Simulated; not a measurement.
Question: Neutral uranium, 92 electrons, occupied as [Rn] 5f3 6d1 7s2 (the NIST ground configuration). Method: scalar-relativistic Kohn-Sham, exchange-only B88, spin-polarised, spherical densities, point nucleus; open shells are filled with parallel spins first (spin-orbit coupling, left out, can overturn this in heavy ions); computed with a radial shooting solver on a logarithmic mesh with Libxc functionals. Some entries of the table are withheld. Estimate them.

orbital  occ.  eigenvalue (eV)  <r^2> (bohr^2)
1s down     1        -116119.5       0.0002612
1s up       1        -116119.5       0.0002612
2s up       1        -21710.36        0.003904
2s down     1        -21710.35        0.003904
2p up       3        -18023.57        0.003496
2p down     3        -18023.56        0.003496
3s up       1        -5480.368         0.02501
3s down     1        -5480.111         0.02501
3p up       3        -4457.579         0.02685
3p down     3        -4457.311         0.02685
3d up       5        -3573.492         0.02236
3d down     5        -3573.281         0.02236
4s up       1        -1395.412          0.1156
4s down     1        -1395.231          0.1156
4p up       3        -1061.514          0.1351
4p down     3        -1061.361          0.1351
4d up       5        -726.5586          0.1475
4d down     5        -726.3905          0.1475
4f up       7        -371.5229          0.1473
4f down     7        -371.2605          0.1472
5s up       1        -309.4907          0.4974
5s down     1        -308.5374          0.4960
5p up       3        -206.5131          0.6344
5p down     3        -205.2266          0.6320
5d up       5         -98.4696          0.8887
5d down     5         -96.8031          0.8839
6s up       1         -47.7194           2.414
6s down     1         -45.6367           2.425
6p up       3              (1)           3.731
6p down     3              (2)           3.781
7s up       1              (3)           18.54
5f up       3          -3.1134           2.858
7s down     1              (4)           21.37
6d up       1          -2.0732           12.88
5f down     0          -1.1560           3.164
6d down     0          -0.9248           18.46

Answer: 
(1) 6p up eigenvalue (eV): -23.0396
(2) 6p down eigenvalue (eV): -21.1526
(3) 7s up eigenvalue (eV): -3.9528
(4) 7s down eigenvalue (eV): -3.1106

Timing: the run behind this needed 0.52 s (wall time) on one thread (processor not recorded).
